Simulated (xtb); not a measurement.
xtb input:

```bash
xtb mol.xyz --gfn 2 --ohess tight --chrg 0 --uhf 1
```
mol.xyz:
```
3

Ba    -0.02784380     0.03056392    -1.74292730
O     -0.00032219     0.01996014     0.40922828
H      0.01848528     0.00026262     1.38589381
```

**Question.** Predict the final energy.

**Answer.** -5.06055 Eh (GFN2-xTB).
